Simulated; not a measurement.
Task: All-electron atom: Bk2+ in [Xe] 4f14 5d10 5f9 6p6 7s2 (not the ground configuration). Method: Dirac Kohn-Sham, LDA (Slater exchange, Perdew-Wang correlation), spin-unpolarised, spherical densities, point nucleus; open shells are shared between the two j in proportion to 2j + 1; computed with a radial shooting solver on a logarithmic mesh with Libxc functionals. Some entries of the table are withheld. Estimate them.

| orbital | occ. | eigenvalue (Ry) | <1/r> (bohr^-1) |
|---|---|---|---|
| 1s1/2 | 2 | -9697.486 | 136.0 |
| 2s1/2 | 2 | -1849.921 | 34.78 |
| 2p1/2 | 2 | -1786.530 | 34.62 |
| 2p3/2 | 4 | -1419.219 | 24.23 |
| 3s1/2 | 2 | -476.0637 | 12.55 |
| 3p1/2 | 2 | -447.3240 | 12.43 |
| 3p3/2 | 4 | -361.5095 | 9.673 |
| 3d3/2 | 4 | (1) | 9.580 |
| 3d5/2 | 6 | (2) | 9.057 |
| 4s1/2 | 2 | -126.2450 | 5.384 |
| 4p1/2 | 2 | -113.1236 | 5.266 |
| 4p3/2 | 4 | -90.13810 | 4.315 |
| 4d3/2 | 4 | -69.59430 | 4.143 |
| 4d5/2 | 6 | -65.45418 | 3.958 |
| 4f5/2 | 6 | (3) | 3.712 |
| 4f7/2 | 8 | (4) | 3.643 |
| 5s1/2 | 2 | -30.09401 | 2.431 |
| 5p1/2 | 2 | -24.79359 | (5) |
| 5p3/2 | 4 | -18.97492 | (6) |
| 5d3/2 | 4 | -11.27498 | 1.735 |
| 5d5/2 | 6 | -10.40990 | 1.662 |
| 6s1/2 | 0 | -5.78056 | 1.030 |
| 6p1/2 | 2 | -4.17882 | 0.9211 |
| 6p3/2 | 4 | -3.18485 | 0.7730 |
| 5f5/2 | 3.85714 | -2.12593 | 1.164 |
| 5f7/2 | 5.14286 | -2.00819 | 1.134 |
| 6d3/2 | 0 | -1.41155 | 0.5489 |
| 7s1/2 | 2 | -1.38834 | 0.4123 |
| 6d5/2 | 0 | -1.33201 | 0.5234 |

Result: 
(1) 3d3/2 eigenvalue (Ry): -317.0945
(2) 3d5/2 eigenvalue (Ry): -300.2442
(3) 4f5/2 eigenvalue (Ry): -38.36260
(4) 4f7/2 eigenvalue (Ry): -37.23605
(5) 5p1/2 <1/r> (bohr^-1): 2.316
(6) 5p3/2 <1/r> (bohr^-1): 1.954

Timing: the calculation behind this took 0.21 s of wall time on one thread (processor not recorded).
